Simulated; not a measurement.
Wavefunction ladder for C₂H₇BO₂Si

Cartesian coordinates in Å:
```
O 1.1140 0.5587 1.8226
C -0.0826 0.9095 0.9884
B 1.1993 0.7766 0.2141
C -0.0116 -0.2397 0.0591
O 0.0049 -1.5178 0.7332
Si -1.0650 -0.1976 -1.4842
H 1.0177 -0.4008 1.9916
H -0.8514 1.4813 1.4859
H 2.1111 1.3305 -0.2959
H 0.5722 -2.1060 0.2263
H -2.5085 -0.3977 -1.1850
H -0.6173 -1.3007 -2.3769
H -0.8828 1.1037 -2.1793
```

The species carries charge 0 and has multiplicity 1. The bonds changed during the relaxation, so this is another structure than the one it started from. Geometry: relaxed with PBE0-D4/def2-TZVP. It is one conformer, not always the lowest. Frozen core, restricted reference. CBS rows extrapolate triple and quadruple zeta; past MP2 they add the triple-zeta difference.

| basis | HF (Eh) | MP2 corr. | CCSD corr. | (T) | CCSD(T) total |
| --- | --- | --- | --- | --- | --- |
| def2-TZVPP | -543.15993 | -1.04594 | -1.08495 | -0.04602 | -544.29090 |
| def2-QZVPP | -543.18027 | -1.12146 | – | – | – |
| CBS(def2) | -543.18307 | -1.17740 | -1.21642 | as TZ | -544.44551 |

Wall times of runs on this molecule (13 atoms): PBE0-D4/def2-TZVPP single point, 4.2 s; MP2/def2-QZVPP single point, 35 s; PBE0-D4/def2-TZVP relaxation, 55 s; CCSD(T)/def2-TZVPP single point, 15 min. They ran on 4 threads of Arm Neoverse V1. The hosts were shared, so the times are rough. The program was a development build.
